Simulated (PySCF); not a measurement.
H$_{2}$F$_{4}$Ga$_{2}$, singlet, at the geometry of the source list; HF/3-21G in PySCF.

The PySCF input:
```python
from pyscf import gto, scf

mol = gto.Mole()
mol.atom = '''
    Ga    1.265100    0.000000    0.000000
    Ga   -1.265100    0.000000   -0.000000
    H    -0.000000    1.332700   -0.000000
    F     2.082900   -0.000000    1.527400
    F     2.082900   -0.000000   -1.527400
    H    -0.000000   -1.332700   -0.000000
    F    -2.082900   -0.000000    1.527400
    F    -2.082900   -0.000000   -1.527400
'''
mol.basis = '3-21g'
mol.charge = 0
mol.spin = 0
mol.verbose = 4
mol.build()

mf = scf.RHF(mol)
mf.kernel()
```

It wrote (shortened):

```
PySCF version 2.14.0

[INPUT] verbose = 4
[INPUT] num. atoms = 8
[INPUT] num. electrons = 100
[INPUT] charge = 0
[INPUT] spin (= nelec alpha-beta = 2S) = 0
[INPUT] symmetry False subgroup None
[INPUT] Mole.unit = angstrom
[INPUT] Symbol           X                Y                Z      unit          X                Y                Z       unit  Magmom
[INPUT]  1 Ga     1.265100000000   0.000000000000   0.000000000000 AA    2.390692520187   0.000000000000   0.000000000000 Bohr   0.0
[INPUT]  2 Ga    -1.265100000000   0.000000000000   0.000000000000 AA   -2.390692520187   0.000000000000   0.000000000000 Bohr   0.0
[INPUT]  3 H      0.000000000000   1.332700000000   0.000000000000 AA    0.000000000000   2.518438006208   0.000000000000 Bohr   0.0
[INPUT]  4 F      2.082900000000   0.000000000000   1.527400000000 AA    3.936110544857   0.000000000000   2.886367682661 Bohr   0.0
[INPUT]  5 F      2.082900000000   0.000000000000  -1.527400000000 AA    3.936110544857   0.000000000000  -2.886367682661 Bohr   0.0
[INPUT]  6 H      0.000000000000  -1.332700000000   0.000000000000 AA    0.000000000000  -2.518438006208   0.000000000000 Bohr   0.0
[INPUT]  7 F     -2.082900000000   0.000000000000   1.527400000000 AA   -3.936110544857   0.000000000000   2.886367682661 Bohr   0.0
[INPUT]  8 F     -2.082900000000   0.000000000000  -1.527400000000 AA   -3.936110544857   0.000000000000  -2.886367682661 Bohr   0.0

nuclear repulsion = 816.584067620146
number of shells = 44
number of NR pGTOs = 174
number of NR cGTOs = 84
basis = 3-21g
ecp = {}

******** <class 'pyscf.scf.hf.RHF'> ********
method = RHF
initial guess = minao
damping factor = 0
level_shift factor = 0
DIIS = <class 'pyscf.scf.diis.CDIIS'>
diis_start_cycle = 1
diis_space = 8
diis_damp = 0
SCF conv_tol = 1e-09
SCF conv_tol_grad = None
SCF max_cycles = 50
direct_scf = True
direct_scf_tol = 1e-13
Set gradient conv threshold to 3.16228e-05
Initial guess from minao.
init E= -4220.8249157952
  HOMO = -0.41425714307295  LUMO = -0.15471438541937  gap/eV = 7.06252
cycle= 1 E= -4224.50677498707  delta_E= -3.68  |g|= 0.928  |ddm|= 2.43
  HOMO = -0.503802527784933  LUMO = 0.0229514310854397  gap/eV = 14.33371
cycle= 2 E= -4224.62347686495  delta_E= -0.117  |g|= 0.584  |ddm|= 1.28
  HOMO = -0.522490128113209  LUMO = 0.0301857143653863  gap/eV = 15.03908
cycle= 3 E= -4224.66881923286  delta_E= -0.0453  |g|= 0.038  |ddm|= 0.442
  HOMO = -0.512663674684824  LUMO = 0.0418552445655056  gap/eV = 15.08923
cycle= 4 E= -4224.66967332135  delta_E= -0.000854  |g|= 0.00662  |ddm|= 0.0773
  HOMO = -0.513497332275538  LUMO = 0.0419292092462671  gap/eV = 15.11393
cycle= 5 E= -4224.66970142355  delta_E= -2.81e-05  |g|= 0.00155  |ddm|= 0.0154
  HOMO = -0.513339251824652  LUMO = 0.0421542549674454  gap/eV = 15.11575
cycle= 6 E= -4224.66970334068  delta_E= -1.92e-06  |g|= 0.000248  |ddm|= 0.00451
  HOMO = -0.513300383621241  LUMO = 0.0421719795053828  gap/eV = 15.11517
cycle= 7 E= -4224.66970338028  delta_E= -3.96e-08  |g|= 2.4e-05  |ddm|= 0.000693
  HOMO = -0.513298604328839  LUMO = 0.0421718390327439  gap/eV = 15.11512
cycle= 8 E= -4224.66970338074  delta_E= -4.55e-10  |g|= 6.11e-06  |ddm|= 7.44e-05
  HOMO = -0.513298461090177  LUMO = 0.042171718019997  gap/eV = 15.11511
Extra cycle  E= -4224.66970338075  delta_E= -1.36e-11  |g|= 2.92e-06  |ddm|= 1.13e-05
converged SCF energy = -4224.66970338075
```
